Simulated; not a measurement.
**Nudged elastic band run: C$_{5}$H$_{15}$Al**

Input:

```yaml
crystal:
  periodic: [false, false, false]
  atoms:
    - { symbol: Al, position_ang: [-0.063369, 0.319166, 0.115931] }
    - { symbol: C, position_ang: [-0.159328, 0.609248, 2.076765] }
    - { symbol: H, position_ang: [-1.081134, 0.202265, 2.52891] }
    - { symbol: H, position_ang: [0.703065, 0.171761, 2.611533] }
    - { symbol: H, position_ang: [-0.147257, 1.692618, 2.30744] }
    - { symbol: C, position_ang: [1.689484, 0.359246, -0.83097] }
    - { symbol: H, position_ang: [1.730892, -0.505874, -1.525607] }
    - { symbol: H, position_ang: [1.683445, 1.241266, -1.507267] }
    - { symbol: C, position_ang: [2.954976, 0.390433, 0.048782] }
    - { symbol: H, position_ang: [3.885468, 0.428138, -0.549281] }
    - { symbol: H, position_ang: [2.96524, 1.269332, 0.719249] }
    - { symbol: H, position_ang: [3.024794, -0.502741, 0.696982] }
    - { symbol: C, position_ang: [-1.746764, 0.120159, -0.931614] }
    - { symbol: H, position_ang: [-2.382365, -0.638881, -0.430976] }
    - { symbol: H, position_ang: [-2.319734, 1.065066, -0.818243] }
    - { symbol: C, position_ang: [-1.601165, -0.21933, -2.427831] }
    - { symbol: H, position_ang: [-2.577855, -0.287705, -2.943822] }
    - { symbol: H, position_ang: [-1.005246, 0.541046, -2.963956] }
    - { symbol: H, position_ang: [-1.089137, -1.186891, -2.579646] }
    - { symbol: H, position_ang: [0.245499, -2.597223, 0.298081] }
    - { symbol: H, position_ang: [0.183591, -2.387999, 1.01844] }
basis:
  gaussian: { orbitals: "6-31G*" }
hamiltonian:
  xc: pbe
neb:
  order_check: false
  images: 5
  f_tol: 0.03
  max_iterations: 60
  final_atoms:
    - { symbol: Al, position_ang: [0.26279988, -0.95821879, -0.50090313] }
    - { symbol: C, position_ang: [-0.18088091, -0.3756069, 2.47344053] }
    - { symbol: H, position_ang: [-1.1579308, 0.12520296, 2.41317549] }
    - { symbol: H, position_ang: [0.1234108, -0.48386443, 3.52581018] }
    - { symbol: H, position_ang: [0.5804435, 0.23439919, 1.95765229] }
    - { symbol: C, position_ang: [2.14743618, -0.32669636, -0.57706627] }
    - { symbol: H, position_ang: [2.73992551, -0.87133871, 0.18526588] }
    - { symbol: H, position_ang: [2.55469041, -0.69077642, -1.54523572] }
    - { symbol: C, position_ang: [2.38948728, 1.1907199, -0.45896364] }
    - { symbol: H, position_ang: [3.45750908, 1.45657595, -0.5731631] }
    - { symbol: H, position_ang: [1.82898413, 1.75588816, -1.22539847] }
    - { symbol: H, position_ang: [2.06619111, 1.58320849, 0.52336254] }
    - { symbol: C, position_ang: [-1.29081535, 0.19472548, -0.96598727] }
    - { symbol: H, position_ang: [-2.14995424, -0.06374381, -0.31685505] }
    - { symbol: H, position_ang: [-1.06396825, 1.25861386, -0.76253139] }
    - { symbol: C, position_ang: [-1.70771666, 0.02947753, -2.44657966] }
    - { symbol: H, position_ang: [-2.59022763, 0.6459527, -2.70261977] }
    - { symbol: H, position_ang: [-0.90012605, 0.32922167, -3.13981072] }
    - { symbol: H, position_ang: [-1.96958719, -1.01738107, -2.68668386] }
    - { symbol: H, position_ang: [0.00946787, -2.54467559, -0.30209232] }
    - { symbol: H, position_ang: [-0.25603867, -1.38858379, 2.03808348] }
  initial_path:
    images:
      - { positions_ang: [[-0.063369, 0.319166, 0.115931], [-0.159328, 0.609248, 2.076765], [-1.081134, 0.202265, 2.52891], [0.703065, 0.171761, 2.611533], [-0.147257, 1.692618, 2.30744], [1.689484, 0.359246, -0.83097], [1.730892, -0.505874, -1.525607], [1.683445, 1.241266, -1.507267], [2.954976, 0.390433, 0.048782], [3.885468, 0.428138, -0.549281], [2.96524, 1.269332, 0.719249], [3.024794, -0.502741, 0.696982], [-1.746764, 0.120159, -0.931614], [-2.382365, -0.638881, -0.430976], [-2.319734, 1.065066, -0.818243], [-1.601165, -0.21933, -2.427831], [-2.577855, -0.287705, -2.943822], [-1.005246, 0.541046, -2.963956], [-1.089137, -1.186891, -2.579646], [0.245499, -2.597223, 0.298081], [0.183591, -2.387999, 1.01844]] }
      - { positions_ang: [[-0.04273443, 0.21606208, 0.07680143], [-0.11129736, 0.43153322, 2.15702844], [-1.0610509, 0.06491832, 2.58274274], [0.71571257, -0.09673884, 2.64534949], [-0.02231425, 1.49626677, 2.4250608], [1.69639339, 0.22624346, -0.8790784], [1.82973783, -0.70207057, -1.38825576], [1.65096817, 0.97477727, -1.66071331], [2.89281974, 0.49583881, -0.02730845], [3.81837295, 0.31331569, -0.40123163], [2.98078553, 1.40000324, 0.24922454], [2.81104668, -0.02819987, 0.74440184], [-1.73165916, 0.08117773, -0.9533367], [-2.34652237, -0.73033079, -0.5355535], [-2.31187878, 1.00964998, -0.78561841], [-1.53928517, -0.13733144, -2.44838388], [-2.49606455, -0.27758192, -2.97816788], [-1.03734279, 0.70995666, -2.90617489], [-0.92730688, -1.02239126, -2.62729998], [0.07517996, -2.30433048, 0.40975436], [0.04953984, -2.03766807, 1.21365913]] }
      - { positions_ang: [[-0.02209987, 0.11295816, 0.03767187], [-0.06326672, 0.25381844, 2.23729188], [-1.04096779, -0.07242836, 2.63657548], [0.72836014, -0.36523868, 2.67916598], [0.10262849, 1.29991554, 2.54268161], [1.70330278, 0.09324092, -0.9271868], [1.92858367, -0.89826714, -1.25090452], [1.61849135, 0.70828854, -1.81415961], [2.83066347, 0.60124462, -0.10339889], [3.75127789, 0.19849338, -0.25318226], [2.99633105, 1.53067449, -0.22079992], [2.59729936, 0.44634125, 0.79182168], [-1.71655433, 0.04219646, -0.97505941], [-2.31067975, -0.82178057, -0.64013099], [-2.30402356, 0.95423396, -0.75299381], [-1.47740534, -0.05533288, -2.46893676], [-2.4142741, -0.26745885, -3.01251376], [-1.06943958, 0.87886732, -2.84839378], [-0.76547676, -0.85789152, -2.67495397], [-0.09513909, -2.01143795, 0.52142773], [-0.08451133, -1.68733714, 1.40887825]] }
      - { positions_ang: [[-0.0014653, 0.00985424, -0.0014577], [-0.01523608, 0.07610366, 2.31755532], [-1.02088469, -0.20977504, 2.69040822], [0.74100771, -0.63373852, 2.71298246], [0.22757124, 1.10356431, 2.66030241], [1.71021217, -0.03976161, -0.97529521], [2.0274295, -1.09446371, -1.11355328], [1.58601452, 0.44179981, -1.96760592], [2.76850721, 0.70665043, -0.17948934], [3.68418284, 0.08367107, -0.10513288], [3.01187658, 1.66134573, -0.69082438], [2.38355205, 0.92088238, 0.83924152], [-1.70144949, 0.00321519, -0.99678211], [-2.27483712, -0.91323036, -0.74470849], [-2.29616835, 0.89881795, -0.72036922], [-1.41552551, 0.02666569, -2.48948964], [-2.33248365, -0.25733577, -3.04685964], [-1.10153636, 1.04777797, -2.79061267], [-0.60364664, -0.69339178, -2.72260795], [-0.26545813, -1.71854543, 0.63310109], [-0.21856249, -1.33700621, 1.60409738]] }
      - { positions_ang: [[0.08662309, -0.31283677, -0.16793951], [-0.07045102, -0.07446652, 2.36951706], [-1.06656672, -0.09811571, 2.59799731], [0.53514208, -0.58378049, 2.98392504], [0.34519532, 0.8138426, 2.4260857], [1.85595351, -0.13540653, -0.84255223], [2.26492817, -1.02008871, -0.68061356], [1.90890649, 0.0642744, -1.82681585], [2.64216723, 0.86800692, -0.27264744], [3.60862492, 0.54130603, -0.26114296], [2.6175791, 1.69285988, -0.86901575], [2.27776507, 1.14165775, 0.73394853], [-1.56457145, 0.06705196, -0.98651716], [-2.23320949, -0.63006818, -0.60209068], [-1.88543498, 1.01874992, -0.73442328], [-1.51292256, 0.02760297, -2.47518631], [-2.41839831, 0.04376038, -2.93211302], [-1.03439959, 0.80825921, -2.90701202], [-1.05896016, -0.80138821, -2.71063325], [-0.17381613, -1.99392215, 0.32136996], [-0.23105455, -1.35419874, 1.74875942]] }
      - { positions_ang: [[0.17471149, -0.63552778, -0.33442132], [-0.12566597, -0.22503671, 2.42147879], [-1.11224876, 0.01354362, 2.5055864], [0.32927644, -0.53382246, 3.25486761], [0.46281941, 0.52412089, 2.19186899], [2.00169485, -0.23105144, -0.70980925], [2.50242684, -0.94571371, -0.24767384], [2.23179845, -0.31325101, -1.68602579], [2.51582726, 1.02936341, -0.36580554], [3.533067, 0.99894099, -0.41715303], [2.22328161, 1.72437402, -1.04720711], [2.17197809, 1.36243312, 0.62865554], [-1.4276934, 0.13088872, -0.97625222], [-2.19158186, -0.34690599, -0.45947287], [-1.47470162, 1.13868189, -0.74847733], [-1.61031961, 0.02854025, -2.46088299], [-2.50431297, 0.34485654, -2.8173664], [-0.96726282, 0.56874044, -3.02341137], [-1.51427367, -0.90938464, -2.69865856], [-0.08217413, -2.26929887, 0.00963882], [-0.24354661, -1.37139126, 1.89342145]] }
      - { positions_ang: [[0.26279988, -0.95821879, -0.50090313], [-0.18088091, -0.3756069, 2.47344053], [-1.1579308, 0.12520296, 2.41317549], [0.1234108, -0.48386443, 3.52581018], [0.5804435, 0.23439919, 1.95765229], [2.14743618, -0.32669636, -0.57706627], [2.73992551, -0.87133871, 0.18526588], [2.55469041, -0.69077642, -1.54523572], [2.38948728, 1.1907199, -0.45896364], [3.45750908, 1.45657595, -0.5731631], [1.82898413, 1.75588816, -1.22539847], [2.06619111, 1.58320849, 0.52336254], [-1.29081535, 0.19472548, -0.96598727], [-2.14995424, -0.06374381, -0.31685505], [-1.06396825, 1.25861386, -0.76253139], [-1.70771666, 0.02947753, -2.44657966], [-2.59022763, 0.6459527, -2.70261977], [-0.90012605, 0.32922167, -3.13981072], [-1.96958719, -1.01738107, -2.68668386], [0.00946787, -2.54467559, -0.30209232], [-0.25603867, -1.38858379, 2.03808348]] }
```

Launched with:

```bash
$ dft run input.yaml --threads 4 --pin off --max-ram 5120MiB --backend cpu --events-out ev --progress --plain --runs-dir out
```

Output, in part (warnings, iteration lines, the closing report on the highest movable image, with atoms numbered from 0):

```
NEB end point (image 0): max|allowed force component| = 2.378e-2 eV/Å (the criterion of neb.relax_end_points is 1.000e-2)
NEB end point (image 6): max|allowed force component| = 1.240e-2 eV/Å (the criterion of neb.relax_end_points is 1.000e-2)
NEB iter   1: max|band force component| = 8.490e0 eV/Å  barrier→ = 5.2258 eV  barrier← = 5.6071 eV  Δτ_max = 0.2000 Å  (206 SCF iters)
NEB iter   2: max|band force component| = 2.447e0 eV/Å  barrier→ = 1.4586 eV  barrier← = 1.8399 eV  Δτ_max = 0.2000 Å  (136 SCF iters)
NEB iter   3: max|band force component| = 1.506e0 eV/Å  barrier→ = 0.8766 eV  barrier← = 1.2579 eV  Δτ_max = 0.1999 Å  (139 SCF iters)
NEB iter   4: max|band force component| = 9.980e-1 eV/Å  barrier→ = 0.6261 eV  barrier← = 1.0074 eV  Δτ_max = 0.1997 Å  (136 SCF iters)
NEB iter   5: max|band force component| = 4.792e-1 eV/Å  barrier→ = 0.3832 eV  barrier← = 0.7645 eV  CI = image 3  Δτ_max = 0.1993 Å  (139 SCF iters)
NEB iter   6: max|band force component| = 9.744e-1 eV/Å  barrier→ = 0.6627 eV  barrier← = 1.0440 eV  CI = image 3  Δτ_max = 0.0998 Å  (135 SCF iters)
NEB iter   7: max|band force component| = 8.970e-1 eV/Å  barrier→ = 0.7575 eV  barrier← = 1.1388 eV  CI = image 3  Δτ_max = 0.1951 Å  (140 SCF iters)
NEB iter   8: max|band force component| = 7.153e-1 eV/Å  barrier→ = 0.7209 eV  barrier← = 1.1022 eV  CI = image 3  Δτ_max = 0.2000 Å  (139 SCF iters)
NEB iter   9: max|band force component| = 5.607e-1 eV/Å  barrier→ = 0.9458 eV  barrier← = 1.3271 eV  CI = image 3  Δτ_max = 0.2000 Å  (137 SCF iters)
NEB iter  10: max|band force component| = 4.565e-1 eV/Å  barrier→ = 1.1137 eV  barrier← = 1.4950 eV  CI = image 3  Δτ_max = 0.1965 Å  (136 SCF iters)
NEB iter  11: max|band force component| = 2.711e-1 eV/Å  barrier→ = 1.0627 eV  barrier← = 1.4440 eV  CI = image 3  Δτ_max = 0.1510 Å  (137 SCF iters)
NEB iter  12: max|band force component| = 2.371e-1 eV/Å  barrier→ = 1.0197 eV  barrier← = 1.4010 eV  CI = image 3  Δτ_max = 0.2000 Å  (139 SCF iters)
NEB iter  13: max|band force component| = 1.745e-1 eV/Å  barrier→ = 0.9923 eV  barrier← = 1.3736 eV  CI = image 3  Δτ_max = 0.2000 Å  (140 SCF iters)
NEB iter  14: max|band force component| = 1.975e-1 eV/Å  barrier→ = 0.9820 eV  barrier← = 1.3633 eV  CI = image 3  Δτ_max = 0.0543 Å  (138 SCF iters)
NEB iter  15: max|band force component| = 9.643e-2 eV/Å  barrier→ = 0.9745 eV  barrier← = 1.3558 eV  CI = image 3  Δτ_max = 0.0612 Å  (142 SCF iters)
NEB iter  16: max|band force component| = 6.330e-2 eV/Å  barrier→ = 0.9721 eV  barrier← = 1.3534 eV  CI = image 3  Δτ_max = 0.0240 Å  (142 SCF iters)
NEB iter  17: max|band force component| = 2.165e-2 eV/Å  barrier→ = 0.9711 eV  barrier← = 1.3524 eV  CI = image 3  Δτ_max = 0.0518 Å  (145 SCF iters)
NEB iter  18: max|band force component| = 2.968e-2 eV/Å  barrier→ = 0.9705 eV  barrier← = 1.3518 eV  CI = image 3  Δτ_max = 0.0224 Å  (150 SCF iters)
NEB iter  19: max|band force component| = 4.319e-2 eV/Å  barrier→ = 0.9703 eV  barrier← = 1.3516 eV  CI = image 3  Δτ_max = 0.0112 Å  (30 SCF iters)
NEB iter  20: max|band force component| = 4.281e-2 eV/Å  barrier→ = 0.9701 eV  barrier← = 1.3514 eV  CI = image 3  Δτ_max = 0.0112 Å  (129 SCF iters)
NEB iter  21: max|band force component| = 4.290e-2 eV/Å  barrier→ = 0.9699 eV  barrier← = 1.3512 eV  CI = image 3  Δτ_max = 0.0224 Å  (138 SCF iters)
NEB iter  22: max|band force component| = 4.046e-2 eV/Å  barrier→ = 0.9697 eV  barrier← = 1.3510 eV  CI = image 3  Δτ_max = 0.0448 Å  (144 SCF iters)
NEB iter  23: max|band force component| = 3.384e-2 eV/Å  barrier→ = 0.9693 eV  barrier← = 1.3506 eV  CI = image 3  Δτ_max = 0.0448 Å  (143 SCF iters)
NEB iter  24: max|band force component| = 6.619e-2 eV/Å  barrier→ = 0.9697 eV  barrier← = 1.3510 eV  CI = image 3  Δτ_max = 0.0224 Å  (143 SCF iters)
NEB iter  25: max|band force component| = 4.463e-2 eV/Å  barrier→ = 0.9690 eV  barrier← = 1.3503 eV  CI = image 3  Δτ_max = 0.0448 Å  (143 SCF iters)
NEB iter  26: max|band force component| = 3.822e-2 eV/Å  barrier→ = 0.9688 eV  barrier← = 1.3501 eV  CI = image 3  Δτ_max = 0.0610 Å  (143 SCF iters)
NEB iter  27: max|band force component| = 1.640e-2 eV/Å  barrier→ = 0.9687 eV  barrier← = 1.3500 eV  CI = image 3  Δτ_max = 0.0000 Å  (296 SCF iters)
Total energy: -12012.86425640 eV, -441.4646188108 hartree
Atom 0 at     0.106254    -0.481677    -0.050775 Å, force    -0.000231     0.002131     0.001498 eV/Å
Atom 1 at    -0.140712    -0.379631     2.104354 Å, force     0.002148    -0.004586     0.002116 eV/Å
Atom 2 at    -1.179006    -0.337848     2.472858 Å, force     0.000166    -0.000061    -0.000211 eV/Å
Atom 3 at     0.477601    -0.935864     2.830404 Å, force    -0.000029     0.001086     0.000021 eV/Å
Atom 4 at     0.251750     0.658034     2.119764 Å, force    -0.001502     0.000278    -0.000856 eV/Å
Atom 5 at     2.031343    -0.322713    -0.503252 Å, force     0.001497     0.000492     0.001153 eV/Å
Atom 6 at     2.599418    -1.036993     0.123764 Å, force     0.000136    -0.000494    -0.000512 eV/Å
Atom 7 at     2.193643    -0.655507    -1.546550 Å, force     0.000167    -0.000328    -0.000682 eV/Å
Atom 8 at     2.601869     1.100123    -0.322983 Å, force    -0.001405    -0.000325     0.001061 eV/Å
Atom 9 at     3.678751     1.153263    -0.571474 Å, force    -0.000079    -0.000609    -0.000504 eV/Å
Atom 10 at     2.088098     1.834749    -0.969493 Å, force     0.000075     0.000790     0.000527 eV/Å
Atom 11 at     2.497802     1.457916     0.718049 Å, force     0.000176    -0.000908    -0.000426 eV/Å
Atom 12 at    -1.490831     0.316513    -0.915422 Å, force     0.005504    -0.004230    -0.001094 eV/Å
Atom 13 at    -2.392950    -0.082194    -0.412157 Å, force    -0.000647     0.000133    -0.001821 eV/Å
Atom 14 at    -1.498653     1.404915    -0.704834 Å, force     0.000274    -0.000638    -0.002496 eV/Å
Atom 15 at    -1.593647     0.086747    -2.437556 Å, force    -0.005384     0.003528     0.001538 eV/Å
Atom 16 at    -2.488096     0.571404    -2.872680 Å, force    -0.000516    -0.000595    -0.001915 eV/Å
Atom 17 at    -0.716550     0.490219    -2.975215 Å, force     0.000202     0.000141     0.001808 eV/Å
Atom 18 at    -1.656307    -0.988099    -2.684623 Å, force     0.000356    -0.000374     0.001720 eV/Å
Atom 19 at    -0.243697    -2.188311     0.320004 Å, force    -0.000290     0.000162    -0.001247 eV/Å
Atom 20 at    -0.232982    -1.581948     1.190720 Å, force    -0.000617     0.004405     0.000321 eV/Å
Dipole moment:     0.005329     0.073787     0.146511 e Å
```

The run converged. The band force fell under the threshold earlier too, but the program's further tests of the path sent the band on. A vibrational analysis at the climbing image gives one clearly imaginary mode, 1191i cm⁻¹: a first-order saddle point. The orbitals stay closed-shell, which can raise the energy where a bond breaks towards radicals; this wasn't checked here.

Final band (atoms are numbered from 1 in the order of the input):

```csv
image,path coordinate (Å),energy (eV),Al1–C2 (Å),H20–H21 (Å),Al1–H20 (Å)
0,0.00,0.00,1.98,0.75,2.94
1,2.17,0.01,1.98,0.75,3.09
2,4.33,0.02,1.99,0.75,2.85
3,6.50,0.97,2.17,1.06,1.78
4,7.37,-0.21,2.64,1.92,1.63
5,8.24,-0.37,2.97,2.44,1.62
6,9.11,-0.38,3.06,2.62,1.62
```

Time of the run: 4.4 min on 4 threads of Arm Neoverse V2, on a shared host, peak memory 0.2 GiB.
